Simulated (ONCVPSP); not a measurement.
## Sb (Z = 51): ONCV pseudisation with PBE, scalar-relativistic reference atom.

ONCVPSP 4.0.1 was run on this input:

```
# ATOM AND REFERENCE CONFIGURATION
# atsym  z   nc   nv     iexc    psfile
  Sb 51.00    8    3        4      upf
#
#   n    l    f
    1    0    2.00
    2    0    2.00
    2    1    6.00
    3    0    2.00
    3    1    6.00
    3    2   10.00
    4    0    2.00
    4    1    6.00
    4    2   10.00
    5    0    1.75
    5    1    3.25
#
# PSEUDOPOTENTIAL AND OPTIMIZATION
# lmax
    3
#
#   l,   rc,      ep,       ncon, nbas, qcut
    0    1.80    0.00    4    9    3.10
    1    2.40    0.00    4    8    4.00
    2    1.65    0.00    4    9   11.10
    3    2.30    0.07    3    6    4.30
#
# LOCAL POTENTIAL
# lloc, lpopt,  rc(5),   dvloc0
    4    5    1.30    0.00
#
# VANDERBILT-KLEINMAN-BYLANDER PROJECTORs
# l, nproj, debl
    0    3    3.30
    1    1    1.60
    2    2    3.80
    3    2    2.60
#
# MODEL CORE CHARGE
# icmod, fcfact, rcfact
    2    0.30    0.95
#
# LOG DERIVATIVE ANALYSIS
# epsh1, epsh2, depsh
   -3.00    5.00    0.02
#
# OUTPUT GRID
# rlmax, drl
    6.00    0.01
#
# TEST CONFIGURATIONS
# ncnf
    4
# nvcnf
#   n    l    f
    3
    4    2   10.00
    5    0    2.00
    5    1    3.00
#
    3
    4    2   10.00
    5    0    2.00
    5    1    2.00
#
    3
    4    2   10.00
    5    0    2.00
    5    1    1.00
#
    3
    4    2   10.00
    5    0    0.00
    5    1    5.00
#
```

Command:

```bash
oncvpsp.x < Sb.dat > Sb.out
```

Output (shortened: citation, most of the input echo, consistency checks and plot data are left out):

```
ONCVPSP  (Optimized Norm-Conservinng Vanderbilt PSeudopotential)
scalar-relativistic version 4.0.1

#   n    l    f        energy (Ha)
    1    0    2.00    -1.1137316E+03
    2    0    2.00    -1.6948846E+02
    2    1    6.00    -1.5215559E+02
    3    0    2.00    -3.3239965E+01
    3    1    6.00    -2.7590418E+01
    3    2   10.00    -1.8971605E+01
    4    0    2.00    -5.4833144E+00
    4    1    6.00    -3.7542865E+00
    4    2   10.00    -1.2445038E+00
    5    0    1.75    -4.7906066E-01
    5    1    3.25    -1.8290081E-01

Reference configufation results
  iterations    25
  all-electron total energy (Ha)   -6.48137704D+03

Begin loop to  construct optimized pseudo wave functions
and semi-local pseudopoentials for all angular momenta

   Wellstate for l =  0  n =  7
     eigenvalue =   2.8209
     asymptotic potential =   3.3209
     half-point radius =  3.4092

   Wellstate for l =  0  n =  8
     eigenvalue =   6.1209
     asymptotic potential =   6.6209
     half-point radius =  3.1932

Calculating optimized projector #   1

 for l=   0

    Fraction of norm inside rc  0.317514
    Optimizing pswf for qcut=   3.10 a_B^-1,  ecut=   4.81 Ha
    Residual kinetic energy error=  7.75D-03 Ha

    Energy error per electron        Cutoff
         Ha          eV             Ha
         0.01000     0.27211        4.51
         0.00100     0.02721       18.57
         0.00010     0.00272       63.06
         0.00001     0.00027       74.11

Calculating optimized projector #   2

 for l=   0

    Fraction of norm inside rc  0.104927
    Optimizing pswf for qcut=   3.10 a_B^-1,  ecut=   4.81 Ha
    Residual kinetic energy error=  1.79D-01 Ha

    Energy error per electron        Cutoff
         Ha          eV             Ha
         0.01000     0.27211       12.14
         0.00100     0.02721       29.58
         0.00010     0.00272       67.43
         0.00001     0.00027       98.02

Calculating optimized projector #   3

 for l=   0

    Fraction of norm inside rc  0.086280
    Optimizing pswf for qcut=   3.10 a_B^-1,  ecut=   4.81 Ha
    Residual kinetic energy error=  4.75D-01 Ha

    Energy error per electron        Cutoff
         Ha          eV             Ha
         0.01000     0.27211       58.09
         0.00100     0.02721      115.18
         0.00010     0.00272      127.91
         0.00001     0.00027      176.14

Calculating optimized projector #   1

 for l=   1

    Fraction of norm inside rc  0.376840
    Optimizing pswf for qcut=   4.00 a_B^-1,  ecut=   7.98 Ha
    Residual kinetic energy error=  8.12D-05 Ha

    Energy error per electron        Cutoff
         Ha          eV             Ha
         0.01000     0.27211        1.80
         0.00100     0.02721        5.76
         0.00010     0.00272        7.80
         0.00001     0.00027       28.74

   Wellstate for l =  2  n =  6
     eigenvalue =   2.5555
     asymptotic potential =   3.0555
     half-point radius =  3.0740

Calculating optimized projector #   1

 for l=   2

    Fraction of norm inside rc  0.917067
    Optimizing pswf for qcut=  11.09 a_B^-1,  ecut=  61.52 Ha
    Residual kinetic energy error=  1.19D-08 Ha

    Energy error per electron        Cutoff
         Ha          eV             Ha
         0.01000     0.27211       32.45
         0.00100     0.02721       39.71
         0.00010     0.00272       45.90
         0.00001     0.00027       50.92

Calculating optimized projector #   2

 for l=   2

    Fraction of norm inside rc  0.147491
    Optimizing pswf for qcut=  11.09 a_B^-1,  ecut=  61.52 Ha
    Residual kinetic energy error=  5.73D-08 Ha

    Energy error per electron        Cutoff
         Ha          eV             Ha
         0.01000     0.27211       31.36
         0.00100     0.02721       39.83
         0.00010     0.00272       46.77
         0.00001     0.00027       52.28

   Wellstate for l =  3  n =  4
     eigenvalue =   0.0700
     asymptotic potential =   0.5700
     half-point radius = 35.3003

   Wellstate for l =  3  n =  6
     eigenvalue =   2.6700
     asymptotic potential =   3.1700
     half-point radius =  3.8387

Calculating optimized projector #   1

 for l=   3

    Fraction of norm inside rc  0.000070
    Optimizing pswf for qcut=   4.29 a_B^-1,  ecut=   9.22 Ha
    Residual kinetic energy error=  4.78D-07 Ha

    Energy error per electron        Cutoff
         Ha          eV             Ha
         0.01000     0.27211        0.07
         0.00100     0.02721        0.28
         0.00010     0.00272        0.95
         0.00001     0.00027        4.49

Calculating optimized projector #   2

 for l=   3

    Fraction of norm inside rc  0.304956
    Optimizing pswf for qcut=   4.29 a_B^-1,  ecut=   9.22 Ha
    Residual kinetic energy error=  6.51D-01 Ha

    Energy error per electron        Cutoff
         Ha          eV             Ha
         0.01000     0.27211       38.28
         0.00100     0.02721       62.04

Construct Vanderbilt / Kleinmman-Bylander projectors

B matrix Hermiticity error, ll=   0
   1   2   -2.6548E-04
   1   3    4.4277E-04
   2   3    2.3202E-04

  Orthonormal projector coefficients  4.8712E+01  8.9285E+00  1.2803E+00

B matrix Hermiticity error, ll=   2
   1   2   -5.5689E-04

  Orthonormal projector coefficients -2.6944E+00 -6.3218E-01

B matrix Hermiticity error, ll=   3
   1   2   -3.1552E-07

  Orthonormal projector coefficients -6.8355E+00 -3.2288E+00

Model core correction analysis
  based on d2Exc/dn_idn_j

d2excae - all-electron derivatives

   -2.373594D-02   -6.468139D-03   -2.975303D-03
   -6.467792D-03   -2.531104D-02   -2.019509D-02
   -2.975158D-03   -2.019448D-02   -2.186563D-02

d2excps - pseudofunction derivatives with no core correction

   -3.746829D-02   -7.704586D-03   -3.386911D-03
   -7.704152D-03   -2.617610D-02   -2.061766D-02
   -3.386784D-03   -2.061723D-02   -2.201452D-02

rms 2nd derivative error    4.632029E-03

amplitude prefactor, scale prefactor
    1.9138    1.6512

d2excps - pseudofunction derivatives with core correction

   -2.738532D-02   -6.968015D-03   -3.161609D-03
   -6.967702D-03   -2.548681D-02   -2.032988D-02
   -3.161492D-03   -2.032915D-02   -2.188670D-02

rms 2nd derivative error    1.245205E-03

Pseudoatom total energy  -80.965215

Diagnostic tests using Vanderbilt-Kleinman-Bylander pseudopotentials
  1 or more projectors used as specified by nproj input data

   l    rcore       rmatch      e in        delta e   norm test  slope test

   0   1.8092840   1.8642178  -0.4790607  -0.0000019   1.0000472   0.9999427
   0   1.8092840   1.8642178   2.8209393   0.0000032   1.0003306   1.0003306
   0   1.8092840   1.8642178   6.1209393   0.0002190   1.0003058   1.0003058

   1   2.4110700   2.4842753  -0.1829008  -0.0000004   1.0000005   1.0000161

   2   1.6540058   1.7042250  -1.2445038  -0.0000079   1.0001735   1.0001844
   2   1.6540058   1.7042250   2.5554962   0.0000695   1.0001946   1.0001946

   3   2.3121923   2.3823955   0.0700000  -0.0002248   0.9999111   0.9999111
   3   2.3121923   2.3823955   2.6700000  -0.0012103   1.0001562   1.0001562

 Testing for bound ghosts
   n   l    E NL Schr. Eq   E Basis Diag.   E Cutoff

   1   0       -0.479063       -0.475010    136.06

       1                       -0.527909     38.01  WARNING - GHOST(-)
   2   1       -0.182901       -0.179851     38.01

   3   2       -1.244512       -1.244496    162.58

 Testing for highly-localized positive-energy ghosts
       l    <radius>/rc     E Basis Diag.   E Cutoff

       0        0.285623        4.304930    136.06  WARNING - GHOST(+)

       0        0.531985      126.281692    136.06  WARNING - GHOST(+)

Test configuration 0

   n   l     f        eae           eps        diff
   1   0  2.0000-1113.73160636
   2   0  2.0000 -169.48845582
   2   1  6.0000 -152.15558791
   3   0  2.0000  -33.23996486
   3   1  6.0000  -27.59041778
   3   2 10.0000  -18.97160454
   4   0  2.0000   -5.48331444
   4   1  6.0000   -3.75428647
   4   2 10.0000   -1.24450383   -1.24451177   -7.94D-06
   5   0  1.7500   -0.47906066   -0.47906255   -1.89D-06
   5   1  3.2500   -0.18290081   -0.18290124   -4.25D-07

    Total energies and differences
      AE_ref= -6.48137704D+03  AE_tst= -6.48137704D+03  dif=  0.00D+00
      PS_ref= -8.09652147D+01  PS_tst= -8.09652147D+01  dif=  0.00D+00
      PSP excitation error=  0.00D+00

Test configuration 1

   n   l     f        eae           eps        diff
   1   0  2.0000-1113.71769235
   2   0  2.0000 -169.47480926
   2   1  6.0000 -152.14197159
   3   0  2.0000  -33.22614957
   3   1  6.0000  -27.57660970
   3   2 10.0000  -18.95781436
   4   0  2.0000   -5.46955942
   4   1  6.0000   -3.74060781
   4   2 10.0000   -1.23138386   -1.23061739    7.66D-04
   5   0  2.0000   -0.47152657   -0.47135411    1.72D-04
   5   1  3.0000   -0.17742736   -0.17734923    7.81D-05

    Total energies and differences
      AE_ref= -6.48137704D+03  AE_tst= -6.48145081D+03  dif= -7.38D-02
      PS_ref= -8.09652147D+01  PS_tst= -8.10389862D+01  dif= -7.38D-02
      PSP excitation error= -5.09D-06

Test configuration 2

   n   l     f        eae           eps        diff
   1   0  2.0000-1114.03413789
   2   0  2.0000 -169.78975401
   2   1  6.0000 -152.45709383
   3   0  2.0000  -33.54052377
   3   1  6.0000  -27.89099726
   3   2 10.0000  -19.27218047
   4   0  2.0000   -5.78291286
   4   1  6.0000   -4.05387737
   4   2 10.0000   -1.54373569   -1.54391584   -1.80D-04
   5   0  2.0000   -0.75847059   -0.75904517   -5.75D-04
   5   1  2.0000   -0.44074538   -0.44110191   -3.57D-04

    Total energies and differences
      AE_ref= -6.48137704D+03  AE_tst= -6.48114516D+03  dif=  2.32D-01
      PS_ref= -8.09652147D+01  PS_tst= -8.07331112D+01  dif=  2.32D-01
      PSP excitation error= -2.26D-04

Test configuration 3

psatom: WARNING lschvkbb convergence error n,l,iter=   2   1  37
ea(ii),et,emin,emax -5.371173E-01 -5.490909E-01 -5.490909E-01 -5.490909E-01
run_config: WARNING for fully non-local PS atom, stg. 1
 WARNING no output for configuration 4

Test configuration 4

   n   l     f        eae           eps        diff
   1   0  2.0000-1113.82404251
   2   0  2.0000 -169.57912532
   2   1  6.0000 -152.24601098
   3   0  2.0000  -33.33192349
   3   1  6.0000  -27.68232163
   3   2 10.0000  -19.06338401
   4   0  2.0000   -5.57482846
   4   1  6.0000   -3.84521792
   4   2 10.0000   -1.33144523   -1.33896751   -7.52D-03
   5   1  5.0000   -0.21843742   -0.21913364   -6.96D-04

    Total energies and differences
      AE_ref= -6.48137704D+03  AE_tst= -6.48084697D+03  dif=  5.30D-01
      PS_ref= -8.09652147D+01  PS_tst= -8.04342384D+01  dif=  5.31D-01
      PSP excitation error= -9.11D-04
```

Note: ghosts flagged at negative energy: p at -14.4 eV; GHOST(+) flagged for s at 117.1 eV. A true bound ghost makes a file unfit for plane-wave use.

The run took about 6.7 s on one core of a shared server CPU.
